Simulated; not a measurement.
Reactions of C2H5FSi, SMILES `F[SiH]1CC1`.

Isolated molecules relaxed with PBE0-D4/def2-TZVP; ΔE leaves out vibrations. CCSD(T)/CBS is the MP2 limit (def2-TZVPP, def2-QZVPP) plus CCSD(T) − MP2 in def2-TZVPP, frozen cores. This one scheme is used for every species, atoms too. No spin–orbit coupling; open shells (•) take unrestricted orbitals. Spin–orbit coupling would lower the free atoms: a little for C, F, Si. Bonds to Br are less sure, by a few kJ/mol each and by 10 to 20 or more in all where they break to atoms, as the def2 sets lack core-valence functions. Scalar relativity is left out up to krypton. Each species was taken in one conformer, which may not be the lowest.

Question: Order these by ΔE at CCSD(T)/CBS, lowest first. (An estimate is asked.)
A. `F[SiH]1CC1` + CH₃SH → `CS[SiH]1CC1` + H–F
B. `F[SiH]1CC1` → `C=C(F)[SiH3]`
C. `F[SiH]1CC1` + HBr → `Br[SiH]1CC1` + H–F
D. `F[SiH]1CC1` + H₂ → `C1C[SiH2]1` + H–F
E. `F[SiH]1CC1` → 2 C• + F• + 5 H• + Si•

Answer: C (+0.28 eV), A (+0.63 eV), D (+1.05 eV), B (+1.74 eV), E (+35.64 eV).

Largest T1 diagnostic: 0.013, for `C=C(F)[SiH3]`.

Wall times of runs on species here (2 to 13 atoms): PBE0-D4/def2-TZVPP single point (9 runs), 0.05 to 3.6 s each; PBE0-D4/def2-TZVP vibrational analysis (8 runs), 0.15 s to 3.4 min each. They ran on 2 to 4 threads of various AMD EPYC, Arm Neoverse and Intel Xeon processors (where recorded). Some hosts were shared with other jobs. The program was a development build.
